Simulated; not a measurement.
`N#CC(N)O[SiH3]`. Total charge 0; spin multiplicity 1.

```json
{"atom": "N1", "x (Å)": "0.1329", "y (Å)": "-0.0665", "z (Å)": "2.6824"}
{"atom": "C2", "x (Å)": "0.0255", "y (Å)": "0.2525", "z (Å)": "1.5828"}
{"atom": "C3", "x (Å)": "-0.1277", "y (Å)": "0.7108", "z (Å)": "0.1744"}
{"atom": "N4", "x (Å)": "-1.1695", "y (Å)": "1.6760", "z (Å)": "0.0053"}
{"atom": "O5", "x (Å)": "-0.3992", "y (Å)": "-0.3856", "z (Å)": "-0.6411"}
{"atom": "Si6", "x (Å)": "0.6905", "y (Å)": "-1.5697", "z (Å)": "-1.0384"}
{"atom": "H7", "x (Å)": "0.8209", "y (Å)": "1.1899", "z (Å)": "-0.1066"}
{"atom": "H8", "x (Å)": "-0.9248", "y (Å)": "2.5593", "z (Å)": "0.4326"}
{"atom": "H9", "x (Å)": "-2.0394", "y (Å)": "1.3468", "z (Å)": "0.4059"}
{"atom": "H10", "x (Å)": "1.9564", "y (Å)": "-0.9309", "z (Å)": "-1.4905"}
{"atom": "H11", "x (Å)": "0.0560", "y (Å)": "-2.3365", "z (Å)": "-2.1313"}
{"atom": "H12", "x (Å)": "0.9784", "y (Å)": "-2.4461", "z (Å)": "0.1244"}
```

(1) What are the harmonic wavenumbers in cm⁻¹ at PBE0-D4/def2-TZVP (finite differences of forces, unscaled)? (Estimate.)

(2) Is this a minimum?

(3) Give the ideal-gas thermochemistry at 298.15 K and 1 bar (rigid rotor, harmonic oscillator; point group C1, symmetry number 1).

(4) Rotational constants (cm⁻¹)?

## Answers

(1) Computed: 37, 94, 142, 207, 215, 263, 423, 572, 600, 712, 724, 790, 824, 936, 937, 955, 970, 1080, 1188, 1257, 1353, 1413, 1651, 2216, 2238, 2272, 2362, 3015, 3541, 3635.

(2) Yes, all 30 modes are real.

(3) Zero-point energy 219.0 kJ/mol; H(298) − E = 242.3 kJ/mol; entropy 369.7 J/(mol·K), of which translation 166.6, rotation 115.6, vibration 87.5; G(298) − E = 132.0 kJ/mol. Modes under 100 cm⁻¹ are hindered rotations or soft bends, so the harmonic entropy is rough.

(4) 0.1408, 0.06845, 0.04871.

Wall-clock times of runs on this molecule (12 atoms): PBE0-D4/def2-TZVP relaxation, 71 s; PBE0-D4/def2-TZVP vibrational analysis, 3 min. They ran on 4 threads of Arm Neoverse V1 (where recorded). Some hosts were shared, so the times are rough. The program was a development build.
